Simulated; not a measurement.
A set of 12 reactions (ligand exchange), with CCSD(T)/CBS values in kJ/mol:

```
                                                                                                            reaction      ΔE
                                               `[CH3][Sn]([Cl])([Cl])[Cl]` + H₂S → `[CH3][Sn]([SH])([Cl])[Cl]` + HCl    24.5
                                              `C[SiH2][SiH](C)Cl` + `N[SiH](O)O` → `C[SiH2]N[SiH](O)O` + `C[SiH2]Cl`   -61.1
   `[SiH3][O][In]([SH])[Cl]` + `[OH][Mg][N]([SiH3])[SiH3]` → `[SiH3][O][Mg][N]([SiH3])[SiH3]` + `[OH][In]([SH])[Cl]`   -23.2
                                                       `[CH3][GeH]([OH])[TeH]` + HCl → `[CH3][GeH]([OH])[Cl]` + H₂Te   -10.1
                                        `F[SiH2][SiH]1C[SiH2]1` + `B[SiH2]O` → `B[SiH2]O[SiH2]F` + `C1[SiH2][SiH2]1`  -126.2
                                                            `C[BH][GeH2][CH3]` + `O=CO` → `[CH3][GeH2][O]C=O` + `BC`   -53.3
                                            `[CH3][AlH][OH]` + `[SiH3]N[SiH3]` → `[CH3][AlH][N]([SiH3])[SiH3]` + H₂O    29.8
`[SiH3][SiH2][SiH2][SiH2][SiH2][SiH3]` + `[CH3][AlH][OH]` → `[CH3][AlH][O][SiH2][SiH3]` + `[SiH3][SiH2][SiH2][SiH3]`   -81.9
                                                   `[SiH3]CN[SiH2]Cl` + `C[SiH2]N` → `C[SiH2]N[SiH2]Cl` + `NC[SiH3]`    -9.9
                                                         `C[O][In]([Cl])[Cl]` + CH₃SH → `C[S][In]([Cl])[Cl]` + CH₃OH   -69.0
                                                                   `C=N[SiH](O)Br` + CH₃NH₂ → `CN[SiH](O)Br` + `C=N`   -20.8
                                                       `OC(=S)[O][GeH3]` + `NB(O)Cl` → `NB(Cl)[O][GeH3]` + `OC(O)=S`    15.6
```

Isolated molecules relaxed with PBE0-D4/def2-TZVP; ΔE leaves out vibrations. CCSD(T)/CBS is the MP2 limit (def2-TZVPP, def2-QZVPP) plus CCSD(T) − MP2 in def2-TZVPP, frozen cores. This one scheme is used for every species. Functionals use def2-TZVPP. B3LYP here is the variant with VWN-RPA as its local correlation; programs differ in this. Elements past krypton have def2 core potentials. For Br, Ge, In, Mg, Sn, Te outer-core shells are correlated without core-valence functions, which leaves a few kJ/mol of doubt a bond. Scalar relativity is left out up to krypton. One conformer a species, not always the lowest.

Give the mean, mean absolute and largest difference (level minus CCSD(T)/CBS, kJ/mol) for: r2SCAN-D4, ωB97X-V, ωB97M-V, B2PLYP, r2SCAN, PBE0, B3LYP, HF/def2-TZVPP, CCSD/def2-TZVPP, CCSD(T)/def2-TZVPP, HF/def2-QZVPP, HF/CBS(def2), MP2/CBS(def2), CCSD/CBS(def2). (Best estimate.)

Computed: 
```json
{"level": "r2SCAN-D4", "mean": "1.7", "mean absolute": "3.0", "largest": "7.2"}
{"level": "ωB97X-V", "mean": "0.3", "mean absolute": "3.2", "largest": "-10.3"}
{"level": "ωB97M-V", "mean": "-1.0", "mean absolute": "3.0", "largest": "-8.7"}
{"level": "B2PLYP", "mean": "-0.5", "mean absolute": "4.9", "largest": "14.4"}
{"level": "r2SCAN", "mean": "1.8", "mean absolute": "3.2", "largest": "8.0"}
{"level": "PBE0", "mean": "4.2", "mean absolute": "6.3", "largest": "17.4"}
{"level": "B3LYP", "mean": "1.0", "mean absolute": "5.5", "largest": "21.9"}
{"level": "HF/def2-TZVPP", "mean": "-7.7", "mean absolute": "15.2", "largest": "-44.5"}
{"level": "CCSD/def2-TZVPP", "mean": "-1.8", "mean absolute": "3.5", "largest": "-8.4"}
{"level": "CCSD(T)/def2-TZVPP", "mean": "-0.9", "mean absolute": "1.8", "largest": "-6.1"}
{"level": "HF/def2-QZVPP", "mean": "-8.3", "mean absolute": "16.0", "largest": "-47.1"}
{"level": "HF/CBS(def2)", "mean": "-8.3", "mean absolute": "16.1", "largest": "-47.4"}
{"level": "MP2/CBS(def2)", "mean": "-1.0", "mean absolute": "2.9", "largest": "5.6"}
{"level": "CCSD/CBS(def2)", "mean": "-0.9", "mean absolute": "1.9", "largest": "-6.5"}
```

The largest T1 diagnostic in the set is 0.016, for `O=CO` (customary mark 0.02).

CCSD(T)/CBS is a level of theory with its own doubt, and the functionals carry their triple-zeta basis error, so these figures describe this set and don't rank the functionals.

Wall times of runs on species here (2 to 20 atoms): PBE0-D4/def2-TZVPP single point (46 runs), 0.2 to 13 s each on 2 to 4 threads, plus one NVIDIA H100 GPU for 5 of the runs; B97M-V/def2-TZVPP single point (32 runs), 0.55 to 12 s each on 2 to 4 threads, plus one NVIDIA H100 GPU for 2 of the runs; wB97M-V/def2-TZVPP single point (46 runs), 0.55 to 23 s each on 2 to 4 threads, plus one NVIDIA H100 GPU for 5 of the runs; CCSD(T)/def2-QZVPP single point (12 runs), 0.95 s to 8 min each on 2 to 4 threads, plus one NVIDIA H100 GPU for 4 of the runs; PBE0-D4/def2-TZVP relaxation (46 runs), 0.6 s to 2.1 min each on 2 to 4 threads, plus one NVIDIA H100 GPU for 7 of the runs; PBE0-D4/def2-TZVP vibrational analysis (31 runs), 0.8 s to 4.1 min each on 2 to 4 threads, plus one NVIDIA H100 GPU for one of the runs. They ran on various AMD EPYC, Arm Neoverse and Intel Xeon processors (where recorded). Some hosts and some GPUs were shared, so the times are rough. The program was a development build.
